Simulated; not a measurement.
Results of a calculation; reference values are marked as such.
Task: Species: Th V. Configuration: [Rn]. Code: a radial shooting solver on a logarithmic mesh with Libxc functionals. Model: non-relativistic Kohn-Sham, PBE, spin-polarised, spherical densities, point nucleus; relativity is left out, which matters for an element this heavy. Some entries of the table are withheld. Estimate them.

orbital  occ.  eigenvalue (hartree)  <1/r> (bohr^-1)  <r^2> (bohr^2)
1s          2             -3527.813            89.44       0.0003772
2s          2             -609.8558            21.18        0.005804
2p          6             -589.5644            21.23        0.004264
3s          2             -153.3584            8.322         0.03511
3p          6             -143.4917            8.285             (1)
3d         10             -125.0641            8.233         0.02433
4s          2             -39.07607            3.748          0.1594
4p          6                   (2)            3.670          0.1605
4d         10             -26.17576            3.514          0.1606
4f         14             -14.59944            3.266          0.1548
5s          2              -9.50014            1.720          0.6868
5p          6              -7.79015            1.630          0.7540
5d         10              -4.82454              (3)          0.9572
6s          2              -2.48759           0.7615           3.187
6p          6              -1.98260           0.6881             (4)

Result: 
(1) 3p <r^2> (bohr^2): 0.03207
(2) 4p eigenvalue (hartree): -34.56669
(3) 5d <1/r> (bohr^-1): 1.429
(4) 6p <r^2> (bohr^2): 3.863

Run time: the run behind this took 0.22 s (wall time) on one thread (processor not recorded).
